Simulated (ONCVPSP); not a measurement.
Th (Z = 90): one change to an ONCV potential, before and after

ONCVPSP 4.0.1 input, shortened (lines: element, Z, core and valence counts, functional; n l f; lmax; l rc ep ncon nbas qcut; lloc lpopt rc5 dvloc0; l nproj debl; icmod fcfact rcfact), Wu-Cohen, scalar-relativistic:

```
  Th 90.00   13    5  -118130      upf
    1    0    2.00
    2    0    2.00
    2    1    6.00
    3    0    2.00
    3    1    6.00
    3    2   10.00
    4    0    2.00
    4    1    6.00
    4    2   10.00
    4    3   14.00
    5    0    2.00
    5    1    6.00
    5    2   10.00
    6    0    2.00
    6    1    6.00
    6    2    2.00
    7    0    1.50
    7    1    0.50
    3
    0    2.25    0.00    4    8    4.50
    1    3.30    0.00    4    7    4.40
    2    4.00    0.00    3    8    4.50
    3    3.45    0.22    5    9    3.70
    4    1    1.75   -1.00
    0    2    2.80
    1    2    1.60
    2    2    1.30
    3    2    2.70
    3    1.75    1.15
```

In the f channel the program set the typed energies aside and used -0.164, 2.536 Ha.

All-electron outer shells of the reference configuration (Wu-Cohen, scalar-relativistic, ld1.x):

```
shell  level (eV)  outermost node (bohr)  outermost maximum (bohr)
   5d      -91.53                   0.44                      0.83
   6s      -46.61                   0.81                      1.40
   6p      -24.00                   0.92                      1.67
   7s       -4.88                   1.82                      3.49
   6d       -3.63                   1.13                      2.43
   7p       -1.54                   2.26                      4.77
```

Change: local potential polynomial inside 1.40 bohr (lpopt 4, dvloc0 0 Ha).

Cutoffs: the cutoffs (Ha) at which the residual kinetic energy of the hardest occupied pseudo-wave falls to 1 and 0.1 mHa per electron; they do not see the model core or the augmentation charge, which bear on the density cutoff. Errors are all-electron minus pseudo energies relative to the spin-unpolarised reference configuration.

How do hardness, ghosts and transferability respond?

The potential gets neither clearly harder nor softer (8.7 Ha and 13 Ha → 8.7 Ha and 13 Ha); the lowest positive-energy flag moves from s at 57.9 eV to s at 17.0 eV; the errors of the 4 common tests hardly move; the range in which the s phases agree narrows (upper end 1.9 → 0.5); neither file shows a bound ghost.

| quantity | base | changed |
| --- | --- | --- |
| cutoff, loose | 8.7 Ha | 8.7 Ha |
| cutoff, tight | 13 Ha | 13 Ha |
| bound ghosts | none | none |
| GHOST(+) flags under 300 eV | s at 57.9 eV | s at 17.0 eV, p at 51.4 eV |
| error for 6s2 6p6 6d2 7s2 7p0, meV [ΔE -1.65 eV] | 0.0 | 0.0 |
| error for 6s2 6p6 6d2 7s1 7p0, meV [ΔE 5.29 eV] | -2.7 | -2.7 |
| error for 6s2 6p6 6d2 7s0 7p0, meV [ΔE 17.47 eV] | -12 | -12 |
| error for 6s2 6p6 6d1 7s2 7p1, meV [ΔE 0.67 eV] | -1.7 | -1.5 |
| s: phases at 2.29 bohr within 0.05 rad from the reference energy up to (Ha; the scan ends near 5) | 1.9 | 0.5 |
| p: phases at 3.35 bohr within 0.05 rad from the reference energy up to (Ha; the scan ends near 5) | 1.9 | 1.5 |
| d: phases at 4.06 bohr within 0.05 rad from the reference energy up to (Ha; the scan ends near 5) | 2.2 | 2.2 |
| f: phases at 3.49 bohr within 0.05 rad from the reference energy up to (Ha; the scan ends near 5) | 0.0 | 0.1 |
| rms error of d²Exc/dni dnj with the model core, mHa | 2.14 | 2.14 |

Base: The cutoffs count occupied waves only; projector 2 of the f channel, the hardest unoccupied one, needs 36 Ha at the loose tolerance. Changed file: The cutoffs count occupied waves only; projector 2 of the f channel, the hardest unoccupied one, needs 36 Ha at the loose tolerance.

Of two timed runs behind this, the shorter took 8.5 s of wall time and the longer 8.6 s, on one thread (processor not recorded).
